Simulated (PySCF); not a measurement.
**Finite-field polarisability of C²⁺ (carbon, charge +2)**

[He] 2s2, closed-shell 1S. All numbers are calculated (PySCF 2.14, scalar relativity by spin-free X2C-1e, in aug-cc-pCVTZ-DK with one added diffuse shell each of s, p, d, f type (8s7p5d3f, 75 functions)). Frozen: 1s2. Energy changes in a uniform field (μhartree):

```csv
axis,F (au),HF,MP2,CCSD,CCSD(T)
x,0.0067,-100.715,-95.167,-85.710,-85.710
x,0.0134,-402.859,-380.682,-342.884,-342.884
```

Derive α along x at CCSD(T) from the two fields.

With ΔE = −αF²/2 − γF⁴/24, α = −(16 ΔE(F) − ΔE(2F))/(6F²) = 3.819 bohr³.

And the mean polarisability at each level?

HF 4.487, MP2 4.240, CCSD 3.819, CCSD(T) 3.819 bohr³.

The same two fields give the second hyperpolarisability, to two digits from the fit; its basis error is larger: HF 0.78, MP2 13, CCSD 43, CCSD(T) 43 au.
